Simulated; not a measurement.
Input (wB97X-V/def2-TZVPD):

Input:
```yaml
crystal:
  periodic: [false, false, false]
  atoms:
    - {symbol: Te, position_ang: [-0.00000000, -0.00000000, -0.55241785]}
    - {symbol: Cl, position_ang: [0.00000000, 0.00000000, 1.68974872]}
basis:
  gaussian:
    orbitals: def2-TZVPD
hamiltonian:
  xc: {name: wB97X-V}
magnetization: {spin_polarized: true, initial_magnetization: 1}
```

End of the output:

```
WARN dft: RAYON_NUM_THREADS=1 ignored (pool sized by the plan → 1); use --threads N
Functional definition: wB97X-V
integrals: 0.05 GiB planned
763 factors; their error is unknown
integrals: 0.08 GiB planned
169 factors; integrals over basis functions are off by at most 1.1e-4 eV
mean field: 0.62 GiB planned
mean field evaluation 1: about -19813.4284 eV, gradient 7.3e0 eV
mean field evaluation 2: about -19813.6619 eV, gradient 5.0e0 eV
mean field evaluation 4: about -19813.7653 eV, gradient 3.2e-1 eV
mean field evaluation 8: about -19813.8940 eV, gradient 2.2e-1 eV
mean field evaluation 16: about -19813.8942 eV, gradient 1.4e-4 eV
mean field -19813.89420960 eV, -728.1471818631 hartree, gradient 3.9e-5 eV, S^2 0.753625; 0 other end points of the search recorded, 0 dependent functions left out
reference -19813.89420786 eV, -728.1471817990 hartree; 21, 20 occupied and 84, 85 virtual orbitals, 763 factors
Total energy: -19813.89420786 eV, -728.1471817990 hartree
```
